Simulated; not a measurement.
Reaction (isomerisation): `[SiH3]C1=NCO1` → `C1=NCO[SiH2]1`

Calculated with an electronic-structure code (gas phase, PBE0-D4/def2-TZVP geometries, no zero-point term in ΔE). CCSD(T)/CBS is the MP2 limit (def2-TZVPP, def2-QZVPP) plus CCSD(T) − MP2 in def2-TZVPP, frozen cores. Functionals use def2-TZVPP. B3LYP here is the variant with VWN-RPA as its local correlation; programs differ in this.

| level | ΔE (kcal/mol) | difference from CCSD(T)/CBS |
| --- | --- | --- |
| PBE-D4 | -45.4 | 4.6 |
| r2SCAN-D4 | -48.9 | 1.1 |
| PBE0-D4 | -48.1 | 1.9 |
| ωB97X-V | -47.7 | 2.3 |
| ωB97M-V | -48.9 | 1.1 |
| B2PLYP | -49.2 | 0.8 |
| PBE | -44.8 | 5.2 |
| PBE0 | -47.6 | 2.4 |
| B3LYP | -48.5 | 1.5 |
| MP2/def2-TZVPP | -49.6 | 0.4 |
| SCS-MP2/def2-TZVPP | -48.8 | 1.2 |
| HF/def2-QZVPP | -52.9 | -2.9 |
| MP2/def2-QZVPP | -50.3 | -0.3 |
| HF/CBS(def2) | -52.9 | -2.9 |
| MP2/CBS(def2) | -50.6 | -0.6 |
| CCSD/CBS(def2) | -51.0 | -1.0 |
| CCSD(T)/CBS | -50.0 | 0 |

Largest T1 diagnostic among the species: 0.015.

From PBE to PBE0 (25 % exact exchange), in def2-TZVPP and without D4, ΔE moves by −2.8 kcal/mol. In def2-TZVPP, CCSD(T) changes the Hartree–Fock value by +3.5 kcal/mol (the triples alone add +0.9 kcal/mol) and MP2 changes it by +3.0 kcal/mol. The D4 term adds −1.0 kcal/mol with B3LYP and −0.5 kcal/mol with PBE0; it sums over pairs of atoms, weighted by their polarisabilities, and B3LYP, whose exchange is more repulsive, gets the larger term.

CCSD(T)/CBS has its own doubt, a few kJ/mol and more with outer-core shells, so smaller differences from it don't rank the levels.

Wall times of runs on species here (10 atoms): PBE-D4/def2-TZVPP single point (2 runs), 1.8 to 2.1 s each; PBE0-D4/def2-TZVPP single point (2 runs), 1.8 to 2.2 s each; wB97X-V/def2-TZVPP single point (2 runs), 5.5 to 6 s each; wB97M-V/def2-TZVPP single point (2 runs), 7.5 to 9 s each; MP2/def2-QZVPP single point (2 runs), 16 to 17 s each; CCSD(T)/def2-TZVPP single point (2 runs), 73 to 99 s each. They ran on 4 threads of Arm Neoverse V2. The hosts were shared, so the times are rough. The program was a development build.
